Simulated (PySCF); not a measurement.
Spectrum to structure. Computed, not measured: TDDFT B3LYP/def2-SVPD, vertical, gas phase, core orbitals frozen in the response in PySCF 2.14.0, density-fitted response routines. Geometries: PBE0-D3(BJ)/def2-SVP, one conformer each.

```
state  E (eV)       f
   S1    6.34  0.0039
   S2    6.48  0.0086
   S3    7.06   0.140
   S4    7.16  0.0011
   S5    7.32   0.013
   S6    7.42   0.038
   S7    7.68   0.137
   S8    7.72  0.0019
   S9    7.84   0.017
  S10    8.18  0.0042
```

Triplets computed (Tamm–Dancoff): 4.45, 6.08, 6.19, 6.88 eV.

Question: Which candidate is it? All have the formula C5H7F3O.
A. `C[C@@H]1[C@@H](F)[C@H]1OC(F)F`
B. `CC[C@@H](O)C(F)=C(F)F`
C. `C=C[C@](C)(F)OC(F)F`
D. `C[C@@H]1[C@@H](F)[C@@H]1OC(F)F`

Answer: B. Its S1, at 6.34 eV, is the lowest among the candidates; the nearest of the others has S1 at 7.03 eV. S1 is HOMO→LUMO+1 (91%). Löwdin shares by element: HOMO carbon 57% or more, fluorine 23% or more (atoms not listed hold the other 21%); LUMO carbon 49% or more, fluorine 14% or more (atoms not listed hold the other 37%). At the same level the other candidates give, for their lowest levels:
- `C=C[C@](C)(F)OC(F)F`: 7.03 eV (f 0.027); 7.39 eV (f 0.288); 7.65 eV (f 0.078); 7.98 eV (f 0.002); 8.34 eV (f 0.003); T1 4.42 eV; HOMO -8.21, LUMO -0.93 eV
- `C[C@@H]1[C@@H](F)[C@@H]1OC(F)F`: 7.17 eV (f 0.004); 7.67 eV (f 0.004); 7.72 eV (f 0.001); 7.81 eV (f 0.012); 8.04 eV (f 0.004); T1 6.94 eV; HOMO -7.93, LUMO 0.28 eV
- `C[C@@H]1[C@@H](F)[C@H]1OC(F)F`: 7.22 eV (f 0.007); 7.52 eV (f 0.007); 7.70 eV (f 0.008); 7.90 eV (f 0.010); 8.02 eV (f 0.002); T1 6.97 eV; HOMO -7.99, LUMO 0.28 eV

Conformer computed: `[CH3:1][CH2:2][C@@H:3]([OH:4])[C:5]([F:6])=[C:7]([F:8])[F:9]`: C1–C2–C3–O4 177°, C2–C3–C5–F6 92°, H–O4–C3–C2 58°.

Without π bonds the low states are Rydberg-like; a valence basis with one diffuse set may place them up to an eV too high.

Run times: 4 timed runs behind this (TDDFT B3LYP/def2-SVPD; inputs of 16 atoms) needed 3.1 to 7.4 min of wall time each, on one thread of various Arm Neoverse processors. The hosts were shared, so the times are rough.
